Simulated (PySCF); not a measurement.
C5H12Si.
Bonds: C1–C2 (double), C2–C3, C3–C4, C4–C5, C5–Si6. Hydrogens: H7, H8 on C1; H9 on C2; H10, H11 on C3; H12, H13 on C4; H14, H15 on C5; H16, H17, H18 on Si6.

Computed with PySCF at PBE0/pcSseg-1 and CAM-B3LYP/def2-SVPD, non-relativistic, on one gas-phase PBE0-D3(BJ)/def2-SVP geometry that isn't relaxed in the solvent. The solvent is an IEF-PCM continuum (cavity from Bondi-type radii × 1.2). Specific hydrogen bonds and non-electrostatic terms are outside this model.

Gas phase at PBE0/pcSseg-1: HOMO -7.41 eV, LUMO 0.33 eV, dipole 0.62 D.

**Question.** What does the continuum do to the energy, the frontier levels and the dipole at PBE0/pcSseg-1 in chloroform and water?

**Answer.** 
| solvent | ε | E(solvent) − E(gas) (kcal/mol) | polarisation term (kcal/mol) | distortion of the solute (kcal/mol) | HOMO (eV) | LUMO (eV) | dipole (D) |
| --- | --- | --- | --- | --- | --- | --- | --- |
| chloroform | 4.711 | -1.28 | -1.36 | 0.08 | -7.37 | 0.38 | 0.74 |
| water | 78.36 | -1.84 | -2.02 | 0.18 | -7.38 | 0.37 | 0.81 |

Polarisation term: ½ Σ q·V over the induced surface charges. Distortion: the rise of the solute's own energy as its density leaves the gas-phase optimum. From chloroform to water the lowering changes by a factor 1.44, Onsager's factor (ε − 1)/(2ε + 1) by 1.38 and ε itself by 16.6.

**Question.** Which Hirshfeld charges (PBE0/pcSseg-1) respond most in chloroform (means over atoms taken as equivalent)?

**Answer.** 
```tsv
atoms	environment	gas (e)	solvent (e)	change
C1	terminal =CH2 carbon	-0.108	-0.116	-0.008
H14/H15	methylene hydrogen	+0.040	+0.043	+0.003
H9	vinylic hydrogen	+0.043	+0.045	+0.002
H16/H17/H18	Si–H hydrogen	-0.081	-0.083	-0.002
C2	alkene CH carbon	-0.036	-0.038	-0.002
H10/H11	methylene hydrogen	+0.040	+0.042	+0.002
C5	sp3 carbon bound to silicon	-0.152	-0.151	+0.001
H7	vinylic hydrogen	+0.042	+0.043	+0.001
H12/H13	methylene hydrogen	+0.035	+0.035	0.000
C4	chain CH2 carbon	-0.063	-0.062	+0.001
C3	allylic carbon	-0.066	-0.066	0.000
H8	vinylic hydrogen	+0.044	+0.045	+0.001
```

Gas phase at CAM-B3LYP/def2-SVPD: HOMO -8.76 eV, LUMO 1.18 eV, dipole 0.61 D.

**Question.** What does the continuum do to the energy, the frontier levels and the dipole at CAM-B3LYP/def2-SVPD in chloroform?

**Answer.** 
```csv
solvent,ε,E(solvent) − E(gas) (kcal/mol),polarisation term (kcal/mol),distortion of the solute (kcal/mol),HOMO (eV),LUMO (eV),dipole (D)
chloroform,4.711,-1.27,-1.38,0.11,-8.69,1.32,0.75
```

**Question.** How does the static polarisability (CAM-B3LYP/def2-SVPD, frozen core, with the continuum's full static response) change?

**Answer.** 
| medium | isotropic (au) | principal values (au) | ⟨r²⟩ of the electrons (bohr²) |
| --- | --- | --- | --- |
| gas | 92.0 | 78.4, 80.5, 117.1 | 1399.1 |
| chloroform | 112.9 | 99.3, 102.3, 137.1 | 1399.8 |

The isotropic value in chloroform is 1.23 times the gas-phase one; no cavity-field correction is applied. ⟨r²⟩ is taken about the centre of nuclear charge.

The values belong to the conformer `[CH2:1]=[CH:2][CH2:3][CH2:4][CH2:5][SiH3:6]`: C1–C2–C3–C4 121°, C2–C3–C4–C5 179°, C3–C4–C5–Si6 178°.

Wall-clock times with 18 atoms in the input: PBE0/pcSseg-1 NMR shielding (3 runs), 19 to 22 s each; TDDFT CAM-B3LYP/def2-SVPD (2 runs), 36 to 89 s each. They ran on one thread of Intel Xeon Platinum 8488C. The times give a sense of scale, and aren't a controlled comparison. The hosts were shared, so the times are rough.
